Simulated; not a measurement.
# Nudged elastic band run: ClF$_{2}$GeH$_{6}$NOSi

input.yaml

```yaml
crystal:
  periodic: [false, false, false]
  atoms:
    - { symbol: Ge, position_ang: [0.043164, 0.121277, 0.244416] }
    - { symbol: O, position_ang: [-0.203881, -0.019284, 2.017437] }
    - { symbol: H, position_ang: [-0.786127, -0.794649, 2.147301] }
    - { symbol: Cl, position_ang: [1.864201, -0.612036, -0.734203] }
    - { symbol: F, position_ang: [-0.870953, 1.327603, -0.682733] }
    - { symbol: F, position_ang: [-1.011312, -1.239078, -0.175487] }
    - { symbol: "N", position_ang: [1.200217, 1.85294, 0.884434] }
    - { symbol: H, position_ang: [2.168756, 1.649994, 0.592506] }
    - { symbol: Si, position_ang: [0.60682, 3.478053, 0.30004] }
    - { symbol: H, position_ang: [0.755339, 3.513246, -1.183968] }
    - { symbol: H, position_ang: [-0.78733, 3.662421, 0.797424] }
    - { symbol: H, position_ang: [1.503676, 4.515552, 0.919822] }
    - { symbol: H, position_ang: [1.160431, 1.75346, 1.911709] }
basis:
  gaussian: { orbitals: def2-SVP }
hamiltonian:
  xc: pbe
neb:
  order_check: false
  images: 7
  f_tol: 0.5
  max_iterations: 60
  final_atoms:
    - { symbol: Ge, position_ang: [-0.00371802, 0.62397203, 0.05761708] }
    - { symbol: O, position_ang: [0.81603953, -0.29447496, 2.19613733] }
    - { symbol: H, position_ang: [1.27600353, -1.08173445, 1.83711473] }
    - { symbol: Cl, position_ang: [1.22343601, -0.99097822, -0.73897982] }
    - { symbol: F, position_ang: [-0.73862658, 1.29220652, -1.39021699] }
    - { symbol: F, position_ang: [-1.41496838, -0.09857472, 0.83318713] }
    - { symbol: "N", position_ang: [0.71435838, 2.12015812, 0.75620225] }
    - { symbol: H, position_ang: [1.18475733, 1.97942557, 1.65361156] }
    - { symbol: Si, position_ang: [0.66077551, 3.71809697, -0.00457789] }
    - { symbol: H, position_ang: [1.29373515, 3.71093982, -1.36706835] }
    - { symbol: H, position_ang: [-0.74079124, 4.24738788, -0.12235461] }
    - { symbol: H, position_ang: [1.45276244, 4.60890573, 0.91262691] }
    - { symbol: H, position_ang: [-0.08076267, -0.62583129, 2.41539865] }
  initial_path:
    images:
      - { positions_ang: [[0.043164, 0.121277, 0.244416], [-0.203881, -0.019284, 2.017437], [-0.786127, -0.794649, 2.147301], [1.864201, -0.612036, -0.734203], [-0.870953, 1.327603, -0.682733], [-1.011312, -1.239078, -0.175487], [1.200217, 1.85294, 0.884434], [2.168756, 1.649994, 0.592506], [0.60682, 3.478053, 0.30004], [0.755339, 3.513246, -1.183968], [-0.78733, 3.662421, 0.797424], [1.503676, 4.515552, 0.919822], [1.160431, 1.75346, 1.911709]] }
      - { positions_ang: [[0.03619215, 0.09053291, 0.1814765], [-0.15933213, -0.01458237, 2.04114322], [-0.82475108, -0.66713793, 2.21845254], [1.92881565, -0.45787628, -0.72716672], [-0.84557798, 1.33728419, -0.65774984], [-0.94865229, -1.27317291, -0.27687778], [1.18891072, 1.82728448, 0.84100141], [2.12659745, 1.6407511, 0.77828673], [0.61576649, 3.4657844, 0.28226648], [0.58587844, 3.48458693, -1.16720273], [-0.68114534, 3.72675608, 0.88987205], [1.57807566, 4.4659157, 0.75227287], [1.04222327, 1.5833727, 1.88292326]] }
      - { positions_ang: [[0.0292203, 0.05978882, 0.118537], [-0.11478325, -0.00988073, 2.06484944], [-0.86337516, -0.53962687, 2.28960409], [1.9934303, -0.30371656, -0.72013044], [-0.82020296, 1.34696537, -0.63276667], [-0.88599258, -1.30726782, -0.37826856], [1.17760443, 1.80162897, 0.79756883], [2.0844389, 1.63150819, 0.96406747], [0.62471298, 3.4535158, 0.26449296], [0.41641788, 3.45592786, -1.15043747], [-0.57496069, 3.79109116, 0.9823201], [1.65247531, 4.4162794, 0.58472373], [0.92401553, 1.4132854, 1.85413752]] }
      - { positions_ang: [[0.02224845, 0.02904473, 0.0555975], [-0.07023438, -0.0051791, 2.08855566], [-0.90199924, -0.4121158, 2.36075563], [2.05804496, -0.14955683, -0.71309415], [-0.79482794, 1.35664656, -0.60778351], [-0.82333287, -1.34136273, -0.47965934], [1.16629815, 1.77597345, 0.75413624], [2.04228035, 1.62226529, 1.1498482], [0.63365947, 3.4412472, 0.24671945], [0.24695733, 3.42726879, -1.1336722], [-0.46877603, 3.85542624, 1.07476816], [1.72687497, 4.3666431, 0.4171746], [0.8058078, 1.24319811, 1.82535178]] }
      - { positions_ang: [[0.0152766, -0.00169935, -0.007342], [-0.0256855, -0.00047746, 2.11226188], [-0.94062331, -0.28460474, 2.43190717], [2.12265961, 0.00460289, -0.70605787], [-0.76945292, 1.36632774, -0.58280035], [-0.76067316, -1.37545764, -0.58105012], [1.15499186, 1.75031793, 0.71070365], [2.0001218, 1.61302239, 1.33562894], [0.64260596, 3.42897859, 0.22894593], [0.07749677, 3.39860972, -1.11690693], [-0.36259138, 3.91976133, 1.16721621], [1.80127462, 4.3170068, 0.24962547], [0.68760006, 1.07311081, 1.79656604]] }
      - { positions_ang: [[0.01052794, 0.15471849, 0.00889777], [0.18474576, -0.07397684, 2.13323074], [-0.3864666, -0.48388716, 2.28320906], [1.89785371, -0.24429239, -0.71428836], [-0.76174633, 1.34779744, -0.78465451], [-0.92424697, -1.05623691, -0.2274908], [1.04483349, 1.84277798, 0.7220783], [1.79628068, 1.70462318, 1.41512459], [0.64714835, 3.50125819, 0.17056497], [0.38155636, 3.47669225, -1.17944729], [-0.45714134, 4.00166797, 0.8448235], [1.71414658, 4.38998153, 0.41537583], [0.49550938, 0.64837528, 1.95127419]] }
      - { positions_ang: [[0.00577929, 0.31113634, 0.02513754], [0.39517701, -0.14747621, 2.1541996], [0.16769011, -0.68316959, 2.13451095], [1.67304781, -0.49318767, -0.72251885], [-0.75403975, 1.32926713, -0.98650867], [-1.08782077, -0.73701618, 0.12606851], [0.93467512, 1.93523803, 0.73345295], [1.59243956, 1.79622398, 1.49462025], [0.65169074, 3.57353778, 0.11218402], [0.68561596, 3.55477477, -1.24198764], [-0.55169131, 4.08357461, 0.5224308], [1.62701853, 4.46295627, 0.58112619], [0.3034187, 0.22363976, 2.10598235]] }
      - { positions_ang: [[0.00103064, 0.46755418, 0.04137731], [0.60560827, -0.22097559, 2.17516847], [0.72184682, -0.88245202, 1.98581284], [1.44824191, -0.74208294, -0.73074933], [-0.74633317, 1.31073683, -1.18836283], [-1.25139458, -0.41779545, 0.47962782], [0.82451675, 2.02769808, 0.7448276], [1.38859845, 1.88782477, 1.5741159], [0.65623313, 3.64581737, 0.05380307], [0.98967556, 3.6328573, -1.304528], [-0.64624127, 4.16548124, 0.2000381], [1.53989049, 4.535931, 0.74687655], [0.11132802, -0.20109577, 2.2606905]] }
      - { positions_ang: [[-0.00371802, 0.62397203, 0.05761708], [0.81603953, -0.29447496, 2.19613733], [1.27600353, -1.08173445, 1.83711473], [1.22343601, -0.99097822, -0.73897982], [-0.73862658, 1.29220652, -1.39021699], [-1.41496838, -0.09857472, 0.83318713], [0.71435838, 2.12015812, 0.75620225], [1.18475733, 1.97942557, 1.65361156], [0.66077551, 3.71809697, -0.00457789], [1.29373515, 3.71093982, -1.36706835], [-0.74079124, 4.24738788, -0.12235461], [1.45276244, 4.60890573, 0.91262691], [-0.08076267, -0.62583129, 2.41539865]] }
```

Command:

```bash
$ dft run input.yaml --threads 4 --pin off --max-ram 5120MiB --backend cpu --events-out ev --progress --plain --runs-dir out
```

Output, in part (warnings, iteration lines, the closing report on the highest movable image, with atoms numbered from 0):

```
NEB end point (image 0): max|allowed force component| = 2.302e-2 eV/Å (the criterion of neb.relax_end_points is 1.000e-1)
NEB end point (image 8): max|allowed force component| = 2.047e-2 eV/Å (the criterion of neb.relax_end_points is 1.000e-1)
NEB iter   1: max|band force component| = 3.577e2 eV/Å  barrier→ = 68.1825 eV  barrier← = 67.9009 eV  Δτ_max = 0.2000 Å  (277 SCF iters)
NEB iter   2: max|band force component| = 7.366e1 eV/Å  barrier→ = 15.4964 eV  barrier← = 15.2148 eV  Δτ_max = 0.2000 Å  (237 SCF iters)
NEB iter   3: max|band force component| = 3.619e1 eV/Å  barrier→ = 6.8903 eV  barrier← = 6.6087 eV  Δτ_max = 0.2000 Å  (234 SCF iters)
NEB iter   4: max|band force component| = 1.518e1 eV/Å  barrier→ = 2.7542 eV  barrier← = 2.4726 eV  Δτ_max = 0.2000 Å  (237 SCF iters)
NEB iter   5: max|band force component| = 9.842e0 eV/Å  barrier→ = 1.6919 eV  barrier← = 1.4104 eV  Δτ_max = 0.2000 Å  (229 SCF iters)
NEB iter   6: max|band force component| = 6.605e0 eV/Å  barrier→ = 1.9770 eV  barrier← = 1.6955 eV  Δτ_max = 0.1016 Å  (221 SCF iters)
NEB iter   7: max|band force component| = 4.598e0 eV/Å  barrier→ = 1.2563 eV  barrier← = 0.9748 eV  Δτ_max = 0.1022 Å  (210 SCF iters)
NEB iter   8: max|band force component| = 3.810e0 eV/Å  barrier→ = 1.1735 eV  barrier← = 0.8919 eV  Δτ_max = 0.1026 Å  (222 SCF iters)
NEB iter   9: max|band force component| = 1.740e0 eV/Å  barrier→ = 0.8685 eV  barrier← = 0.5870 eV  Δτ_max = 0.2000 Å  (212 SCF iters)
NEB iter  10: max|band force component| = 1.239e0 eV/Å  barrier→ = 0.9857 eV  barrier← = 0.7041 eV  Δτ_max = 0.2000 Å  (216 SCF iters)
NEB iter  11: max|band force component| = 5.633e-1 eV/Å  barrier→ = 0.8989 eV  barrier← = 0.6173 eV  Δτ_max = 0.1998 Å  (208 SCF iters)
NEB iter  12: max|band force component| = 5.503e-1 eV/Å  barrier→ = 0.7669 eV  barrier← = 0.4853 eV  CI = image 3  Δτ_max = 0.1989 Å  (216 SCF iters)
NEB iter  13: max|band force component| = 4.775e-1 eV/Å  barrier→ = 1.0354 eV  barrier← = 0.7538 eV  CI = image 3  Δτ_max = 0.0000 Å  (436 SCF iters)
Total energy: -85943.04126693 eV, -3158.3485122740 hartree
Atom 0 at     0.164074     0.239255     0.054579 Å, force    -0.265112     0.070579     0.015973 eV/Å
Atom 1 at     0.679286    -0.262441     1.896979 Å, force    -0.092979    -0.263314    -0.059254 eV/Å
Atom 2 at    -0.066806    -0.798264     2.238288 Å, force     0.046104     0.116939     0.142337 eV/Å
Atom 3 at     1.477164    -1.112418    -0.986239 Å, force     0.105607    -0.115675     0.031336 eV/Å
Atom 4 at    -0.371613     1.164786    -1.381657 Å, force     0.056008     0.038183     0.248366 eV/Å
Atom 5 at    -1.473710    -0.228608     0.514585 Å, force    -0.072718    -0.086804    -0.149688 eV/Å
Atom 6 at     0.860038     1.860606     0.959328 Å, force     0.387622    -0.005136     0.258969 eV/Å
Atom 7 at     1.890367     1.748975     0.915083 Å, force    -0.005246     0.016457    -0.048755 eV/Å
Atom 8 at     0.497712     3.536950     0.335541 Å, force    -0.072139    -0.074713     0.130401 eV/Å
Atom 9 at     1.085778     3.648769    -1.033558 Å, force    -0.006386     0.004601    -0.029590 eV/Å
Atom 10 at    -0.972797     3.799790     0.351608 Å, force    -0.008153    -0.106999     0.019700 eV/Å
Atom 11 at     1.204454     4.497595     1.250210 Å, force    -0.024807    -0.021675     0.037170 eV/Å
Atom 12 at     0.669053     1.114505     1.923950 Å, force    -0.047804     0.427556    -0.596965 eV/Å
Dipole moment:     0.347336     0.511436     0.550603 e Å
```

It converged. The threshold of 0.5 eV/Å is loose, so the images may lie well off the minimum-energy path. The order of the stationary point at the top wasn't checked. The orbitals stay closed-shell, which can raise the energy where a bond breaks towards radicals; this wasn't checked here.

Final band (atoms are numbered from 1 in the order of the input):

```json
{"image": "0", "path coordinate (Å)": "0.00", "energy (eV)": "0.00", "Ge1–O2 (Å)": "1.80", "N7–H13 (Å)": "1.03", "O2–H13 (Å)": "2.24"}
{"image": "1", "path coordinate (Å)": "0.93", "energy (eV)": "0.12", "Ge1–O2 (Å)": "1.81", "N7–H13 (Å)": "1.03", "O2–H13 (Å)": "2.09"}
{"image": "2", "path coordinate (Å)": "1.85", "energy (eV)": "0.37", "Ge1–O2 (Å)": "1.84", "N7–H13 (Å)": "1.04", "O2–H13 (Å)": "1.97"}
{"image": "3", "path coordinate (Å)": "2.78", "energy (eV)": "1.04", "Ge1–O2 (Å)": "1.98", "N7–H13 (Å)": "1.23", "O2–H13 (Å)": "1.38"}
{"image": "4", "path coordinate (Å)": "3.56", "energy (eV)": "0.50", "Ge1–O2 (Å)": "2.35", "N7–H13 (Å)": "1.96", "O2–H13 (Å)": "0.99"}
{"image": "5", "path coordinate (Å)": "4.34", "energy (eV)": "0.43", "Ge1–O2 (Å)": "2.50", "N7–H13 (Å)": "2.50", "O2–H13 (Å)": "0.98"}
{"image": "6", "path coordinate (Å)": "5.12", "energy (eV)": "0.41", "Ge1–O2 (Å)": "2.51", "N7–H13 (Å)": "2.80", "O2–H13 (Å)": "0.98"}
{"image": "7", "path coordinate (Å)": "5.90", "energy (eV)": "0.32", "Ge1–O2 (Å)": "2.53", "N7–H13 (Å)": "3.14", "O2–H13 (Å)": "0.98"}
{"image": "8", "path coordinate (Å)": "6.67", "energy (eV)": "0.28", "Ge1–O2 (Å)": "2.47", "N7–H13 (Å)": "3.31", "O2–H13 (Å)": "0.98"}
```

The run took 3.8 min on 4 threads of Arm Neoverse V2, on a shared host, peak memory 0.25 GiB.
